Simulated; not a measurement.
Results of a calculation; reference values are marked as such.
The nuclear charge of neutral bohrium is varied continuously with 107 electrons held in [Rn] 5f14 6d5 7s2. Code: a radial shooting solver on a logarithmic mesh with Libxc functionals. Model: non-relativistic Kohn-Sham, PBEsol, spin-unpolarised, spherical densities, point nucleus; relativity is left out, which matters for an element this heavy. By the Hellmann-Feynman theorem dE/dZ = E(electron-nucleus)/Z, the electronic potential at the nucleus.

Z,E (hartree),E(electron-nucleus)/Z (hartree),HOMO,e(HOMO) (eV),<r> HOMO (bohr)
106.8,-36570.3985,-812.360,7s,-3.274,3.844
107,-36733.0703,-814.358,7s,-4.498,3.708
107.2,-36896.1416,-816.354,7s,-5.793,3.590
107.4,-37059.6119,-818.348,7s,-7.153,3.484
107.6,-37223.4806,-820.339,7s,-8.576,3.389
107.8,-37387.7474,-822.329,7s,-10.056,3.304
108,-37552.4119,-824.316,7s,-11.590,3.225

The central difference of E at Z = 107 is -814.358 hartree, to compare with the third column; the second derivative is -9.99 hartree.

Timing: 7 timed runs behind this needed 0.2 to 0.21 s of wall time each (median 0.2 s), on one thread (processor not recorded).
